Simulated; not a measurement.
Reactions of CH₅NSi (`C[Si]N`).

Calculated with an electronic-structure code (gas phase, PBE0-D4/def2-TZVP geometries, no zero-point term in ΔE). CCSD(T)/CBS is the MP2 limit (def2-TZVPP, def2-QZVPP) plus CCSD(T) − MP2 in def2-TZVPP, frozen cores. This one scheme is used for every species. Functionals use def2-TZVPP. For Se outer-core shells are correlated without core-valence functions, which leaves a few kJ/mol of doubt a bond. Scalar relativity is left out up to krypton. Each species was taken in one conformer, which may not be the lowest.

```
                                    reaction  CCSD(T)/CBS(def2) (kJ/mol)
             `C[Si]N` + NH₃ → `N[Si]N` + CH₄                        -103
             `C[Si]N` + H₂S → `C[Si]S` + NH₃                          -4
`C[Si]N` + `CC1=NC1` → `CC1=NC1C` + `N[SiH]`                          29
 `C[Si]N` + `NC[SeH]` → `C[Se]CN` + `N[SiH]`                           ?
             `C[Si]N` + H–F → `C[Si]F` + NH₃                           ?
              `C[Si]N` + H₂ → `N[SiH]` + CH₄                         -26
```

Question: Fill in the missing values. (Best estimate.)

Answer: the program gave: `C[Si]N` + `NC[SeH]` → `C[Se]CN` + `N[SiH]`: +28.8 kJ/mol; `C[Si]N` + H–F → `C[Si]F` + NH₃: -50.9 kJ/mol.

Largest T1 diagnostic: 0.015, for `N[SiH]`.

Wall-clock times of runs on species here (2 to 12 atoms): PBE0-D4/def2-TZVPP single point (14 runs), 0.05 to 3.4 s each; PBE0-D4/def2-TZVP vibrational analysis (12 runs), 0.15 s to 1.9 min each. They ran on 2 to 4 threads of various AMD EPYC and Arm Neoverse processors (where recorded). Some hosts were shared with other jobs. The program was a development build.
